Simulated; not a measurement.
Results of a calculation; reference values are marked as such.
Species: Md4+. Configuration: [Hg] 5f13 6p4 (not the ground configuration).

Level of theory: Dirac Kohn-Sham, PBE, spin-unpolarised, spherical densities, point nucleus; open shells fill j = l - 1/2 first (a radial shooting solver on a logarithmic mesh with Libxc functionals).

Energy parts (hartree):
| part | energy |
|---|---|
| total | -35853.7323 |
| kinetic | 46881.6162 |
| electron-nucleus | -95200.1472 |
| Hartree | 13036.3489 |
| exchange-correlation | -571.5502 |

Orbitals (lengths in bohr, moments of r in powers of bohr; <r^-3> diverges for s and p1/2):
orbital,occ.,eigenvalue (hartree),<r^-3>,<1/r>,<r^2>
1s1/2,2,-5375.877,-,148.2,0.0001977
2s1/2,2,-1042.645,-,38.28,0.002867
2p1/2,2,-1007.604,-,38.06,0.001932
2p3/2,4,-780.8477,49880,25.41,0.003089
3s1/2,2,-271.7586,-,13.71,0.01867
3p1/2,2,-255.9800,-,13.57,0.01662
3p3/2,4,-202.4523,12900,10.21,0.02264
3d3/2,4,-178.7253,2317,10.11,0.01678
3d5/2,6,-168.5471,1678,9.509,0.01835
4s1/2,2,-73.88743,-,5.869,0.08501
4p1/2,2,-66.61681,-,5.742,0.08390
4p3/2,4,-52.02107,3584,4.593,0.1094
4d3/2,4,-40.86420,616.6,4.421,0.1062
4d5/2,6,-38.29468,432.9,4.209,0.1139
4f5/2,6,-23.59082,112.8,3.973,0.1025
4f7/2,8,-22.87288,104.1,3.893,0.1060
5s1/2,2,-18.17880,-,2.665,0.3460
5p1/2,2,-15.17643,-,2.546,0.3686
5p3/2,4,-11.37040,927.2,2.103,0.4820
5d3/2,4,-7.06066,137.1,1.883,0.5805
5d5/2,6,-6.50234,94.16,1.797,0.6269
6s1/2,2,-3.81267,-,1.112,1.650
6p1/2,2,-2.90459,-,0.9947,2.013
6p3/2,2,-2.28249,143.5,0.8163,2.784
5f5/2,6,-1.77850,13.59,1.295,1.257
5f7/2,7,-1.69643,12.14,1.257,1.335

The highest occupied level is 5f7/2 at -46.162 eV. Summed over all electrons, <r^2> = 42.92 bohr^2, which gives a Langevin (diamagnetic) susceptibility term of -34 x 10^-6 cm^3/mol. The density falls to 0.001 e/bohr^3 at r = 3.15 bohr.

Timing: the run behind this took 0.3 s of wall time on one thread (processor not recorded).
